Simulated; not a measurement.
Program: an electronic-structure code. Geometries: PBE0-D4/def2-TZVP. ΔE: electronic, gas phase. CCSD(T)/CBS is the MP2 limit (def2-TZVPP, def2-QZVPP) plus CCSD(T) − MP2 in def2-TZVPP, frozen cores. This one scheme is used for every species. For Se outer-core shells are correlated without core-valence functions, which leaves a few kJ/mol of doubt a bond. Scalar relativity is left out up to krypton. One conformer a species, not always the lowest.

`B[SiH](F)OC` + `C[SeH]` → `CO[SiH](F)[Se]C` + BH₃  (cleavage of the Si–B bond)

| level | ΔE (eV) |
| --- | --- |
| MP2/def2-TZVPP | -1.01 |
| CCSD/def2-TZVPP | -0.86 |

Problem. What does CCSD(T)/CBS give? (An estimate is asked.)

Solution. Computed: -0.94 eV. The listed levels differ from it by -0.07, 0.08 eV.

Largest T1 diagnostic among the species: 0.012.

The D4 term adds −0.10 eV with B3LYP and −0.06 eV with PBE0; it sums over pairs of atoms, weighted by their polarisabilities, and B3LYP, whose exchange is more repulsive, gets the larger term. From PBE to PBE0 (25 % exact exchange), in def2-TZVPP and without D4, ΔE moves by −0.04 eV.

B3LYP here is the variant with VWN-RPA as its local correlation; programs differ in this.

CCSD(T)/CBS has its own doubt, a few kJ/mol and more with outer-core shells, so smaller differences from it don't rank the levels.

Wall-clock times of runs on species here (4 to 13 atoms): PBE0-D4/def2-TZVPP single point (4 runs), 0.45 to 2.4 s each on 2 to 4 threads, plus one NVIDIA H100 GPU for one of the runs; PBE0-D4/def2-TZVP vibrational analysis (3 runs), 3.5 s to 2 min each on 2 to 4 threads. The processor was AMD EPYC 7R13 (where recorded). Some hosts and some GPUs were shared, so the times are rough. The program was a development build.
